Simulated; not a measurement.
Results of a calculation; reference values are marked as such.
Ionisation ladder of einsteinium, from Es70+ to Es75+. Each ion is in the ground configuration listed by NIST, and IE = E(next ion) - E(this ion). Code: a radial shooting solver on a logarithmic mesh with Libxc functionals. Model: scalar-relativistic Kohn-Sham, SCAN, spin-polarised, spherical densities, finite nucleus; open shells are filled with parallel spins first (spin-orbit coupling, left out, can overturn this in heavy ions); meta-GGA in the generalised Kohn-Sham scheme; Fermi nuclear charge, rms radius 5.85 fm (estimated from 0.836 A^(1/3) + 0.57 fm).

| species | configuration | E (hartree) | IE, Delta-SCF (eV) | -e(HOMO) (eV) | HOMO | <r> HOMO (bohr) | IE, NIST (eV) | kind | error (eV) |
|---|---|---|---|---|---|---|---|---|---|
| Es70+ | [Ar] 3d10 4s1 | -29187.6163 | 5713.3 | 5681.3 | 4s up | 0.255 | 5690 | theory | +23.3 |
| Es71+ | [Ar] 3d10 | -28977.6583 | 9083.4 | 8998.4 | 3d | 0.122 | 8960 | theory | +123.4 |
| Es72+ | [Ar] 3d9 | -28643.8485 | 9267.4 | 9182.0 | 3d down | 0.121 | 9140 | theory | +127.4 |
| Es73+ | [Ar] 3d8 | -28303.2783 | 9451.6 | 9366.1 | 3d down | 0.121 | 9330 | theory | +121.6 |
| Es74+ | [Ar] 3d7 | -27955.9394 | 9635.7 | 9550.2 | 3d down | 0.120 | 9530 | theory | +105.7 |
| Es75+ | [Ar] 3d6 | -27601.8329 | 9819.6 | 9734.2 | 3d down | 0.119 | 9720 | theory | +99.6 |

Reference values: NIST Atomic Spectra Database (exp. = measured, semi-emp. = semi-empirical, theory = theoretical value adopted there). The ionisation energy per charge of the ion left behind rises most, in proportion, at Es71+ ([Ar] 3d10), from 80.468 to 126.16 eV. Open shells are spherical and high-spin; term and fine-structure splittings are not resolved. Spin-orbit splitting is averaged out at the scalar-relativistic level.

Cost: 7 timed runs behind this needed 0.13 to 3.7 s of wall time each (median 0.13 s), on one thread (processor not recorded).
